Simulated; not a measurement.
The gradient vanishes at this geometry of SiH2(OH)2.

```xyz
7

Si    -0.2084     0.0000    -0.3711
O     -0.3075     0.0000     1.2892
H     -1.1885     0.0000     1.6919
O      1.4029     0.0000    -0.7328
H      2.0016     0.0000     0.0294
H     -0.8501     1.2196    -0.9532
H     -0.8501    -1.2196    -0.9532
```
Charge 0, spin multiplicity 1.

### Question
Minimum or saddle, according to PBE-D3(BJ)/def2-TZVP, restricted?

### Answer
First-order saddle, 262i cm⁻¹. Modes (cm⁻¹): 262i, 72, 290, 673, 689, 741 (the lowest ones). The lowest imaginary mode moves mainly H5, H3. Stepping along it and relaxing lowers the energy by 1.29 kcal/mol: the bonds are kept, in a shape that is tetrahedral (that point against this one: sorted bond angles differing by up to 9°; H–O–Si–O torsions 84° against 0/180°), and the point group is then Cs (minimum). The finite-difference Hessian keeps the D3 coordination weights fixed. Another start of this set ends 1.16 kcal/mol lower than the final point (tetrahedral; that end against this one: another conformation, H–O–Si–O torsions 66° against 84°; C2).
